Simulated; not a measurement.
Excited configurations of At: one electron is placed in a higher orbital outside [Hg] 6p4. The ground configuration is [Hg] 6p5. Calculated with a radial shooting solver on a logarithmic mesh with Libxc functionals: Dirac Kohn-Sham, PBE, spin-unpolarised, spherical densities, point nucleus; open shells fill j = l - 1/2 first. Excitation = E - E(ground); binding = E(ion) - E, where the ion is the core of charge +1; n* = 1/sqrt(2 binding) in atomic units, and the quantum defect is n - n*.

outer orbital  excitation (eV)  binding (eV)  quantum defect  eigenvalue (eV)
6f5/2                    8.819         0.638           1.382           -0.366
7s1/2                    5.778         3.679           5.077           -2.010
7p1/2                    7.029         2.428           4.633           -1.270
7d3/2                    8.239         1.218           3.657           -0.656
7f5/2                    8.994         0.463           1.581           -0.288

The Delta-SCF ionisation energy is 9.457 eV (NIST Atomic Spectra Database: 9.318 eV, measured). Self-interaction in the functional shifts the binding energies and quantum defects, so they are the method's values and not measured ones. Spin polarisation and multiplet splitting are left out, so open shells lie too high by an amount that depends on their filling.

Beside tabulated values, note that spin-unpolarised runs miss the spin-polarisation part of the exchange energy of open shells.

Timing: 7 timed runs behind this took 0.16 to 0.46 s of wall time each (median 0.19 s), on one thread (processor not recorded).
